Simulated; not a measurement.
Starting geometry of a relaxation: [Ge3H7]+ (intended: bonds 2 Ge–Ge, 7 Ge–H), every atom displaced at random, sigma 0.20 A.

```xyz
10

Ge     2.3994     0.3466    -0.1321
Ge     0.1217    -0.6266    -0.3681
Ge    -2.4566    -0.0526    -0.0167
H      2.9043    -0.5988     0.8384
H      2.5611     1.2792     1.2643
H      3.0836     1.0566    -1.0054
H      0.0238    -1.5169    -1.7061
H     -3.3286    -1.1747     0.1287
H     -3.1448     0.6759    -0.5041
H     -2.1639     0.6113     1.5012
```
Charge +1, spin multiplicity 1.

What does the optimisation end at, by B3LYP (VWN5)/def2-TZVP, restricted?

After 29 energy evaluations the energy has fallen by 138.0 kcal/mol and the intended bonds are there. The end point (C1): minimum.

Final geometry:
```xyz
10

Ge     2.2788     0.3195     0.1984
Ge     0.0216    -0.4000    -0.5653
Ge    -2.2961     0.0065     0.2462
H      2.9391    -1.0104     0.5778
H      2.0743     1.2764     1.3693
H      2.8910     0.9583    -1.0510
H      0.0706    -1.3119    -1.8180
H     -2.8224    -1.4067     0.5141
H     -2.9654     0.6779    -0.9572
H     -2.1914     0.8902     1.4858
```

Bonds are judged by distance (1.2 times the sum of covalent radii, 1.32 for bridging hydrogen, 1.5 where pieces are held stiffly; atoms across a flat four-ring of two O, N, S or halogen bridges, and doubly bridged s-block atoms, are not joined).
